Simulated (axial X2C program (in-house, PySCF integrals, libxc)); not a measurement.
**Curves of EsCN from open-shell CI on f11 s1**

Computed with an axial X2C code built on PySCF integrals: two-component X2C with atomic mean-field Coulomb and Gaunt terms, basis Es dyall-v3z, C dyall-v3z, N dyall-av3z (cores contracted in-house). Orbitals come from Hartree–Fock averaged over the configuration Es f11 s1; CI then distributes these electrons over the f, s shells of Es.

Scan along the Es–C bond with CN moving as one mass, its bond held at 1.160 Å; masses Es 252.083 u, C 12.000 u, N 14.003 u. Energies in cm⁻¹ from the lowest point; levels are followed by energy order within each Ω. Lowest level at 2.532 Å: 100% f11 s1.

```csv
R (Å),(1)Ω=0,(1)Ω=1,(1)Ω=2,(1)Ω=3,(1)Ω=4,(1)Ω=5,(1)Ω=6
2.355,1003,1026,1086,1164,1232,1273,1301
2.443,223,243,297,369,436,486,533
2.532,0,18,66,131,197,252,311
2.633,252,267,310,369,431,491,557
2.735,892,905,943,996,1055,1115,1186
2.849,1912,1924,1957,2004,2059,2118,2189
2.988,3416,3426,3453,3495,3544,3600,3669
```

Question: Fit the curves (1)Ω=0, (1)Ω=1, (1)Ω=2, (1)Ω=3, (1)Ω=4, (1)Ω=5, (1)Ω=6 near their minima.

Answer: From the open-shell CI curves, Te from the lowest:

```tsv
level	Te (cm⁻¹)	Re (Å)	ωe (cm⁻¹)
(1)Ω=0	0	2.530	276.3
(1)Ω=1	18	2.530	276.2
(1)Ω=2	66	2.532	275.9
(1)Ω=3	131	2.533	275.5
(1)Ω=4	197	2.533	275.0
(1)Ω=5	253	2.532	274.5
(1)Ω=6	311	2.530	273.9
```

Without dynamic correlation distances can be off by several hundredths of an Å (long for ionic bonds, short for multiple bonds) and the wavenumbers are rough.

The 7 lowest curves are shown; the next is (1)Ω=7, from 424 cm⁻¹.

Dynamic correlation is missing, so gaps between terms are too wide and other configurations may lie lower; the lowest level listed is that of this model, not necessarily the ground state. At most 4 roots were kept for each Ω > 0 (twice that for Ω = 0) within 2.2 eV of the lowest, so higher up levels can be missing between those listed; levels with Ω > 0 are doubly degenerate and listed once, Ω = 0 levels singly. The molecule was held linear; bending was not examined.

Cost: 9 timed runs behind this (inputs of 3 atoms) took 5.6 s to 2.5 min of wall time each (median 8.6 s), on one thread of Intel Xeon Platinum 8259CL (Skylake/Cascade Lake). The hosts were shared with other jobs.
